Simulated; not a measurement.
# sandwiches with metal-metal bonds or inorganic rings: computed trends

11 gas-phase species were relaxed and their properties computed with B3LYP-D3(BJ)/def2-SVPD // PBE-D3(BJ)/def2-SVP. The level after // gave the geometry. B3LYP has the VWN-RPA correlation part, as in Gaussian.

Orbital energies are measured against the vacuum level. The ionisation energy is E(N − 1) − E(N) at the parent's geometry. In the def2 sets, heavy atoms carry core potentials.

A: Zn2Cp2 (22 atoms, charge 0, multiplicity 1)
B: diberyllocene Be2Cp2 (22 atoms, charge 0, multiplicity 1)
C: Mg2Cp2 (22 atoms, charge 0, multiplicity 1)
D: Cd2Cp2 (22 atoms, charge 0, multiplicity 1; relaxed to a structure with the rings slipped off the Cd–Cd axis)
E: [Ti(P5)2]2- (11 atoms, charge -2, multiplicity 1)
F: Fe(P5)2 (11 atoms, charge 0, multiplicity 1)
G: [Si6H12Cl2]2- inverse sandwich (20 atoms, charge -2, multiplicity 1)
H: Y2B8 inverse sandwich (10 atoms, charge 0, multiplicity 3)
I: dilithium stannole Li2[C4H4Sn] (11 atoms, charge 0, multiplicity 1)
J: dilithium silole Li2[C4H4Si] (11 atoms, charge 0, multiplicity 1)
K: decamethylcobaltocene (51 atoms, charge 0, multiplicity 2)

```tsv
species	HOMO (eV)	LUMO (eV)	HOMO–LUMO gap (eV)	vertical ionisation energy (Delta-SCF) (eV)
A	-6.41	-0.28	6.12	7.96
B	-5.21	0.35	5.56	7.21
C	-5.71	-0.81	4.90	7.64
D	-6.11	-1.61	4.50	7.58
E	1.77	–	–	–
F	-6.18	-3.14	3.05	7.72
G	0.44	–	–	–
H	–	–	–	–
I	-4.66	-0.90	3.77	6.56
J	-5.15	-0.89	4.26	7.13
K	–	–	–	–
```

Caution for E, G: the highest occupied level lies above zero or the detachment energy is negative, so the isolated anion is unbound or nearly so at this level and its values follow the basis. The statements below leave them out.

The HOMO runs from -6.41 eV (A) to -4.66 eV (I), a spread of 1.75 eV. The LUMO runs from -3.14 eV (F) to 0.35 eV (B), a spread of 3.49 eV. The HOMO–LUMO gap runs from 3.05 eV (F) to 6.12 eV (A), a spread of 3.07 eV. The vertical ionisation energy (Delta-SCF) runs from 6.56 eV (I) to 7.96 eV (A), a spread of 1.40 eV. The vertical ionisation energy (Delta-SCF) plus ε(HOMO) averages 1.77 eV, a measure of how far orbital energies of this functional are from removal energies. The fundamental gap (ionisation energy minus electron affinity) exceeds the orbital gap by 2.85 eV on average. The vertical electron affinities of A, B and C are negative at both levels: these anions are unbound, so their affinities follow the basis, and so in part do this average and the affinity shifts below. The same holds for the LUMO of B, which lies above zero.

PBE-D3(BJ)/def2-SVPD // PBE-D3(BJ)/def2-SVP minus the first level at the same geometries, species by species (eV):

```csv
species,HOMO–LUMO gap,vertical ionisation energy (Delta-SCF),vertical electron affinity (Delta-SCF)
A,-1.22,-0.23,0.09
B,-1.24,-0.10,0.11
C,-1.11,-0.15,0.13
D,-1.25,-0.22,0.05
F,-1.44,-0.14,–
H,–,–,–
I,-0.85,0.02,0.09
J,-1.10,-0.06,0.09
K,–,–,–
```

The mean shift of the HOMO–LUMO gap is -1.17 eV. The mean shift of the vertical ionisation energy (Delta-SCF) is -0.13 eV. The mean shift of the vertical electron affinity (Delta-SCF) is 0.09 eV. Orbital gaps move far more with the share of exact exchange than differences of total energies do.

Limits: lone species in the gas phase, one start for each with no search for lower structures at the DFT level, an assumed multiplicity for some, no frequency check at the DFT level, no zero-point, thermal or spin–orbit terms unless named.

Codes: unnamed code.
